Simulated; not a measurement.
The mean radii <r> (bohr) of the occupied orbitals of an atom or ion are listed with their occupations. Method: Dirac Kohn-Sham, LDA (Slater exchange, Perdew-Wang correlation), spin-unpolarised, spherical densities, finite nucleus; Fermi nuclear charge, rms radius of each element as measured or else 0.836 A^(1/3) + 0.57 fm; computed with a radial shooting solver on a logarithmic mesh with Libxc functionals.

orbital  occ.      <r>
1s1/2       2  0.01182
2s1/2       2  0.04869
2p1/2       2  0.03878
2p3/2       4  0.05032
3s1/2       2   0.1274
3p1/2       2   0.1189
3p3/2       4   0.1395
3d3/2       4   0.1196
3d5/2       6   0.1255
4s1/2       2   0.2747
4p1/2       2   0.2713
4p3/2       4   0.3106
4d3/2       4   0.3038
4d5/2       6   0.3150
4f5/2       6   0.2971
4f7/2       8   0.3024
5s1/2       2   0.5559
5p1/2       2   0.5712
5p3/2       4   0.6527
5d3/2       4   0.7093
5d5/2       6   0.7364
6s1/2       2    1.196
6p1/2       2    1.310
6p3/2       4    1.546
5f5/2       6   0.9731
5f7/2       4   0.9985
6d3/2       2    2.086

Name the element and its charge. Open shells, if any, fill j = l - 1/2 first.

Answer. Z = 101, mendelevium, charge +3: Md3+ in [Rn] 5f10 6d2. The 1s radius gives Z: for a bare nucleus <r> = (2 gamma + 1)/(2Z) with gamma = sqrt(1 - (Z/c)^2), 0.01164 bohr for Z = 101, and screening makes it slightly larger (0.01182 here). The occupations add up to 98, and the charge is Z minus that.

Run time: the calculation behind this took 0.22 s (wall time) on one thread (processor not recorded).
